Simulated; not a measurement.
The gradient vanishes at this geometry of YOF (point group C∞v).

```xyz
3

Y      0.0000     0.0000     0.1041
O      0.0000     0.0000     1.9539
F      0.0000     0.0000    -2.0580
```
Charge 0, spin multiplicity 1.

Task: Is this stationary point a minimum or a saddle point for PBE/def2-TZVP with def2 ECPs, restricted as run? Give the evidence from the Hessian.

Result: Saddle of order 2, 170i, 170i cm⁻¹. Modes (cm⁻¹): 170i, 170i, 457, 803. The lowest imaginary mode moves mainly O2, F3. Stepping along it and relaxing lowers the energy by 72.8 kJ/mol: the bonds are kept, in a shape that is bent, 112° (that point against this one: F–Y 2.03 against 2.16 Å; sorted bond angles differing by up to 68°), and the point group is then Cs (minimum).
